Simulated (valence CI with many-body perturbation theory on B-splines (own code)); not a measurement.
From CI to CI+MBPT in Rf⁹¹⁺

Calculated by relativistic CI+MBPT: three valence electrons over a frozen Dirac-Fock core [Ne], a basis of 11 s, 11 p, 9 d, 7 f, 5 g, 2 h, 1 i functions for each j, with the one-electron correlation potential Σ1 (screened to all orders), the two-electron term Σ2, the three-electron term Σ3, Breit, model QED; selected single and double excitations, second order for the rest (own B-spline code, finite nucleus).

No measured spectrum was set against this ion. As an estimate, large intervals hold to a few tenths of a per cent, small ones and those within an open d or f shell to about a per cent.

Each rung adds one term. CI alone is the Dirac-Coulomb CI over the frozen core; QED comes last and gives the full result, which names the levels. Energies are above (3s^2 3p1/2) J=1/2 on the same rung, in × 10³ cm⁻¹.

Levels are named by their leading jj configuration (3d3/2^4 stands for four electrons in 3d with j = 3/2), which in mixed levels can hold well under half, so a name can repeat and another be missing. Letters in brackets count levels of one name in rising energy.

```tsv
Level	CI alone
(3s 3p1/2^2) J=1/2	2413.3
(3s^2 3p3/2) J=3/2	16318
(3s 3p1/2 3p3/2) J=3/2 [a]	18315
(3s 3p1/2 3p3/2) J=5/2	18575
(3s 3p1/2 3p3/2) J=3/2 [b]	18750
(3s 3p1/2 3p3/2) J=1/2	18938
(3s^2 3d3/2) J=3/2	19377
(3s 3p1/2 3d3/2) J=3/2 [a]	20952
(3s 3p1/2 3d3/2) J=5/2	21236
(3p1/2^2 3p3/2) J=3/2	21219
(3s 3p1/2 3d3/2) J=1/2	21587
(3s 3p1/2 3d3/2) J=3/2 [b]	21773
(3s^2 3d5/2) J=5/2	22388
(3p1/2^2 3d3/2) J=3/2	23856
(3s 3p1/2 3d5/2) J=5/2 [a]	24428
(3s 3p1/2 3d5/2) J=7/2	24658
```

Task: What do these energies become with core correlation, Breit and QED?

Result: (3s 3p1/2^2) J=1/2 2417.7 (+4.36); (3s^2 3p3/2) J=3/2 16147 (-170.94); (3s 3p1/2 3p3/2) J=3/2 [a] 18146 (-168.66); (3s 3p1/2 3p3/2) J=5/2 18384 (-191.30); (3s 3p1/2 3p3/2) J=3/2 [b] 18557 (-192.75); (3s 3p1/2 3p3/2) J=1/2 18764 (-174.56); (3s^2 3d3/2) J=3/2 19164 (-213.88); (3s 3p1/2 3d3/2) J=3/2 [a] 20740 (-211.77); (3s 3p1/2 3d3/2) J=5/2 20997 (-238.56); (3p1/2^2 3p3/2) J=3/2 21026 (-192.51); (3s 3p1/2 3d3/2) J=1/2 21370 (-217.16); (3s 3p1/2 3d3/2) J=3/2 [b] 21559 (-214.31); (3s^2 3d5/2) J=5/2 22114 (-274.56); (3p1/2^2 3d3/2) J=3/2 23642 (-214.59); (3s 3p1/2 3d5/2) J=5/2 [a] 24159 (-269.54); (3s 3p1/2 3d5/2) J=7/2 24360 (-297.79).

Task: How does the ionisation energy move along the ladder, and which term matters most?

Result: CI alone 16025, + Σ1 16027, + Σ2 16027, + Σ3 16027, + Breit 15989, + QED 15985 eV. The largest step is Breit, -38 eV. NIST lists 16000 ± 300 eV (theoretical).

Run time: the calculation behind this took 98 s (wall time) on one thread of Arm Neoverse V1. The host was shared with other jobs, which can slow a run.
